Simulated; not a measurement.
Gas-phase electronic energies from the program, PBE0-D4/def2-TZVP geometries. CCSD(T)/CBS adds triple-zeta CCSD(T) − MP2 to the extrapolated MP2 energy (def2 sets, frozen cores). def2 core potentials past Kr. For Sn outer-core shells are correlated without core-valence functions, which leaves a few kJ/mol of doubt a bond. One conformer a species, not always the lowest.

Reaction (redistribution): `C[S][SnH2][S]C` + `CO[SiH](O)S` → `C[O][SnH2][S]C` + `CS[SiH](O)S`

```csv
species,CCSD(T)/CBS(def2) energy (Eh)
`C[S][SnH2][S]C`,-1090.53239
`CO[SiH](O)S`,-878.98459
`C[O][SnH2][S]C`,-767.90454
`CS[SiH](O)S`,-1201.57922
```

Question: Work out ΔE.

Answer: ΔE = (-767.90454) + (-1201.57922) − (-1090.53239) − (-878.98459) = 0.03322 Eh = +20.8 kcal/mol.

Largest T1 diagnostic among the species: 0.013.

In def2-TZVPP, CCSD(T) changes the Hartree–Fock value by −2.7 kcal/mol (the triples alone add −0.6 kcal/mol) and MP2 changes it by −2.5 kcal/mol. From PBE to PBE0 (25 % exact exchange), in def2-TZVPP and without D4, ΔE moves by +1.8 kcal/mol.

Wall-clock times of runs on species here: CCSD(T)/def2-TZVPP single point (4 runs), 4.5 s to 3.3 min each. They ran on 2 to 4 threads of AMD EPYC 7R13 or Arm Neoverse V1, plus one NVIDIA H100 GPU for 2 of the runs. Shared hosts and GPUs; development build.
